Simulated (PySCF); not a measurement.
Compound: CH4O4Si.
SMILES: `O=CO[SiH](O)O`

Computed with PySCF 2.14.0, density-fitted response routines, TDDFT wB97X-D/def2-SVPD, vertical, gas phase, core orbitals frozen in the response. The structure is a single PBE0-D3(BJ)/def2-SVP conformer in the gas phase; no vibrational or solvent corrections. Torsions of this conformer, `[O:1]=[CH:2][O:3][SiH:4]([OH:5])[OH:6]`: O1–C2–O3–Si4 3°, C2–O3–Si4–O5 -16°, H–O5–Si4–O3 17°, H–O6–Si4–O3 82°.

Computed states:

| state | E (eV) | f |
| --- | --- | --- |
| S1 | 5.91 | 0.0012 |
| S2 | 7.85 | 0.0017 |
| S3 | 8.22 | 0.125 |
| S4 | 8.56 | 0.011 |
| S5 | 8.79 | 0.080 |
| S6 | 8.96 | 0.037 |
| S7 | 9.09 | 0.044 |
| S8 | 9.31 | 0.085 |
| S9 | 9.38 | 0.027 |
| S10 | 9.57 | 0.022 |

Each state is given a Gaussian of 0.5 eV full width at half maximum, with ε(max) = 2.175×10⁸ f / Δν̃ (Δν̃ the width in cm⁻¹). The width is an assumption, not a result. The curve ends short of the highest state used, and states not computed would add to its high-energy end.

**Question.** What does the envelope look like, and where are its maxima?

**Answer.** 
| λ (nm) | ε (L mol⁻¹ cm⁻¹) |
| --- | --- |
| 138.2 | 8652 |
| 141.2 | 7318 |
| 144.1 | 5541 |
| 147.0 | 5729 |
| 149.9 | 7007 |
| 152.8 | 6065 |
| 155.7 | 3318 |
| 158.7 | 1153 |
| 161.6 | 304 |
| 164.5 | 69 |
| 167.4 | 15 |
| 170.3 | 3 |
| 173.2 | 0 |
| 176.2 | 0 |
| 179.1 | 0 |
| 182.0 | 0 |
| 184.9 | 0 |
| 187.8 | 0 |
| 190.7 | 1 |
| 193.7 | 4 |
| 196.6 | 11 |
| 199.5 | 22 |
| 202.4 | 37 |
| 205.3 | 52 |
| 208.3 | 62 |
| 211.2 | 62 |
| 214.1 | 54 |
| 217.0 | 41 |
| 219.9 | 28 |
| 222.8 | 17 |
| 225.8 | 9 |
| 228.7 | 5 |
| 231.6 | 2 |
| 234.5 | 1 |
| 237.4 | 0 |
| 240.3 | 0 |

Maxima: 210 nm (5.91 eV), ε about 63, made up of S1 (100%); 150 nm (8.24 eV), ε about 7100, made up of S3 (95%) (ε in L mol⁻¹ cm⁻¹; maxima over ε = 5, shares over 10%). At its high-energy end, 8.97 eV, the curve is still rising (ε about 8600, from S5, S6, S7 and S8).

**Question.** On this curve, what absorbance would a 10⁻³ mol/L sample give at 222 nm over a 1 cm path?

**Answer.** 222 nm is 5.585 eV, where ε is about 20 L mol⁻¹ cm⁻¹, so A = ε c l ≈ 0.02 (Beer–Lambert, with the gas-phase spectrum and the assumed width).

**Question.** What would ε be at 8.24 eV, the highest of these maxima, with half the width (0.25 eV)?

**Answer.** About 13200 L mol⁻¹ cm⁻¹ against 7060, a factor of about 1.9; a lone state at its own centre would give exactly 2.

**Question.** Does any computed singlet lie in the visible range?

**Answer.** No computed singlet lies in the visible range (380 to 750 nm); the lowest, at 210 nm, stands 2.65 eV above its violet end (3.26 eV).

All these states lie below the vertical ionisation energy of 11.39 eV (ΔSCF).

The run took 3.5 min on one thread, x86-64 server, shared host.
